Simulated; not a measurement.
Ho IV, 64 electrons, occupied as [Xe] 4f10.

All-electron calculation, scalar-relativistic Kohn-Sham, SOGGA, spin-polarised, spherical densities, point nucleus; open shells are filled with parallel spins first (spin-orbit coupling, left out, can overturn this in heavy ions). Program: a radial shooting solver on a logarithmic mesh with Libxc functionals.

Energy parts (eV):
| part | energy |
|---|---|
| total | -343142.27 |
| kinetic | 371136.55 |
| electron-nucleus | -839055.55 |
| Hartree | 131980.93 |
| exchange-correlation | -7204.21 |

Orbitals (lengths in bohr, moments of r in powers of bohr):
orbital,occ.,eigenvalue (eV),<r>
1s up,1,-55510.59,0.02074
1s down,1,-55510.59,0.02074
2s up,1,-9312.420,0.08811
2s down,1,-9312.366,0.08811
2p up,3,-8254.180,0.07808
2p down,3,-8254.141,0.07808
3s up,1,-2106.360,0.2300
3s down,1,-2104.611,0.2299
3p up,3,-1783.039,0.2290
3p down,3,-1781.297,0.2289
3d up,5,-1372.540,0.2080
3d down,5,-1371.201,0.2078
4s up,1,-443.8079,0.5185
4s down,1,-440.1279,0.5186
4p up,3,-337.2733,0.5495
4p down,3,-333.6461,0.5497
4d up,5,-193.3902,0.5945
4d down,5,-189.8284,0.5953
4f up,7,-36.3955,0.7776
4f down,3,-33.2081,0.7975
5s up,1,-80.8561,1.246
5s down,1,-79.1271,1.257
5p up,3,-55.0144,1.447
5p down,3,-53.7526,1.463

The highest occupied level is 4f down at -33.208 eV. Spin moment in Bohr magnetons: 4. Summed over all electrons, <r^2> = 33.68 bohr^2, which gives a Langevin (diamagnetic) susceptibility term of -26.7 x 10^-6 cm^3/mol. For comparison, the ionisation energy in NIST's Atomic Spectra Database is 42.5 eV (semi-empirical). In exact Kohn-Sham theory the highest level is minus the ionisation energy, but local and semilocal functionals leave it too shallow, through self-interaction and a potential that decays too fast; potentials with the right tail come closer. The density falls to 0.001 e/bohr^3 at r = 3.15 bohr.

Timing: the calculation behind this took 0.38 s (wall time) on one thread (processor not recorded).
